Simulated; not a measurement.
Input (FCI/STO-3G):

Input:
```yaml
crystal:
  periodic: [false, false, false]
  atoms:
    - {symbol: Mg, position_ang: [-0.68723302, -0.39657879, -0.55185533]}
    - {symbol: C, position_ang: [0.82702117, 0.47724577, 0.66410668]}
    - {symbol: H, position_ang: [1.35091169, -0.29807269, 1.22862997]}
    - {symbol: H, position_ang: [0.38288599, 1.18534381, 1.36810077]}
    - {symbol: H, position_ang: [1.55087151, 1.00819971, 0.04089311]}
basis:
  gaussian:
    orbitals: STO-3G
magnetization: {spin_polarized: true, initial_magnetization: 1}
correlation: {method: fci, electrons: outside_noble_gas}
```

End of the output:

```
integrals: 0.00 GiB planned
282 factors; integrals over basis functions are off by at most 7.9e-8 eV
mean field: 0.04 GiB planned
mean field evaluation 1: about -6425.5475 eV, gradient 8.3e0 eV
mean field evaluation 2: about -6425.6000 eV, gradient 8.3e0 eV
mean field evaluation 4: about -6426.6506 eV, gradient 1.8e0 eV
mean field evaluation 8: about -6426.7504 eV, gradient 1.0e-1 eV
mean field -6426.75052773 eV, -236.1787256863 hartree, gradient 3.9e-6 eV, S^2 0.756832; 0 other end points of the search recorded, 0 dependent functions left out
mean field evaluation 16: about -6426.7061 eV, gradient 4.3e-1 eV
6 core orbitals not correlated
reference -6426.70614079 eV, -236.1770944962 hartree; 5, 4 occupied and 6, 7 virtual orbitals, 282 factors
configuration interaction: 0.07 GiB planned
state -6428.99751675 eV, -236.2613010095 hartree
Total energy: -6428.99751675 eV, -236.2613010095 hartree
```

It need not be the lowest isomer of its formula.
